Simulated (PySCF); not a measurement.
C₂H₅FO₂Si, SMILES C[Si@H](F)C(=O)O.

Geometry optimised at B3LYP-D3(BJ)/def2-SVP. The structure was generated by enumeration; whether it is a known compound was not checked. The values are those of a single conformer.

Two levels are set side by side: TDA-PBE/def2-SVPD (PySCF) and TDA-LC-ωPBE/def2-SVPD (PySCF). Vertical, same geometry. The lowest singlet is HOMO→LUMO 99 % with PBE and HOMO→LUMO 85 % with the other functional; states are paired by order. Differences are taken from unrounded values.

```tsv
quantity	TDA-LC-ωPBE
lowest singlet excitation (eV)	5.17
lowest triplet excitation (TDA) (eV)	4.39
first bright state (f over 0.05) (eV)	8.24
its oscillator strength	0.08
```

What does TDA-PBE give, and how far is it from TDA-LC-ωPBE? (The exact figures need the calculation; the answer reports its results.)


| quantity | TDA-PBE | TDA-PBE minus TDA-LC-ωPBE |
|---|---|---|
| lowest singlet excitation (eV) | 4.87 | -0.29 |
| lowest triplet excitation (TDA) (eV) | 4.17 | -0.22 |
| first bright state (f over 0.05) (eV) | 6.56 | -1.68 |
| its oscillator strength | 0.12 | 0.04 |

Functionals without exact exchange tend to place singlet excitations lower, as here. Differences between two approximate levels are no errors against the true value.

Rough cost on one machine, each run with all the roots and properties that it gave: TDA-LC-ωPBE against TDA-PBE about 3 times.
